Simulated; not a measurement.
Ionisation ladder of lead, from Pb LXVII to Pb LXXXII. Each ion is in the ground configuration listed by NIST, and IE = E(next ion) - E(this ion), with E = 0 for the bare nucleus. Calculated with a radial shooting solver on a logarithmic mesh with Libxc functionals: non-relativistic Kohn-Sham, LDA (Slater exchange, Perdew-Wang correlation), spin-unpolarised, spherical densities, point nucleus; relativity is left out, which matters for an element this heavy.

species     configuration  E (hartree)  IE, Delta-SCF (eV)  <r> HOMO (bohr)  IE, NIST (eV)    kind  error (eV)
Pb LXVII     [Ne] 3s2 3p4  -14472.9467              7498.2            0.170           7650  theory      -151.8
Pb LXVIII    [Ne] 3s2 3p3  -14197.3930              7634.9            0.169           7790  theory      -155.1
Pb LXIX      [Ne] 3s2 3p2  -13916.8151              7771.7            0.168           8520  theory      -748.3
Pb LXX       [Ne] 3s2 3p1  -13631.2112              7908.1            0.168           8680  theory      -771.9
Pb LXXI          [Ne] 3s2  -13340.5932              8184.0            0.178           9000  theory      -816.0
Pb LXXII         [Ne] 3s1  -13039.8356              8304.6            0.177           9150  theory      -845.4
Pb LXXIII            [Ne]  -12734.6465             19336.2           0.0644          19590  theory      -253.8
Pb LXXIV     [He] 2s2 2p5  -12024.0524             19701.2           0.0641          19970  theory      -268.8
Pb LXXV      [He] 2s2 2p4  -11300.0451               20067           0.0637          20380  theory      -312.5
Pb LXXVI     [He] 2s2 2p3  -10562.5782               20434           0.0634          20750  theory      -315.5
Pb LXXVII    [He] 2s2 2p2   -9811.6253               20801           0.0631          23460  theory     -2658.7
Pb LXXVIII   [He] 2s2 2p1   -9047.1916               21166           0.0628          23940  theory     -2773.6
Pb LXXIX         [He] 2s2   -8269.3418               21675           0.0745          24550  theory     -2874.7
Pb LXXX          [He] 2s1   -7472.7887               21956           0.0743        24938.2  theory     -2982.6
Pb LXXXI             [He]   -6665.9342               90123           0.0184        99491.8  theory     -9369.0
Pb LXXXII             1s1   -3353.9826               91267           0.0183       101336.7  theory    -10070.2

Reference values: NIST Atomic Spectra Database (exp. = measured, semi-emp. = semi-empirical, theory = theoretical value adopted there). The ionisation energy per charge of the ion left behind rises most, in proportion, at Pb LXXXI ([He]), from 274.45 to 1112.6 eV. Relativity is left out here, which matters for elements this heavy. Spin polarisation and multiplet splitting are left out, so open shells lie too high by an amount that depends on their filling.

Beside tabulated values, note that spin-unpolarised runs miss the spin-polarisation part of the exchange energy of open shells.

Cost: 16 timed runs behind this took 0.02 to 0.05 s of wall time each (median 0.04 s), on one thread (processor not recorded).
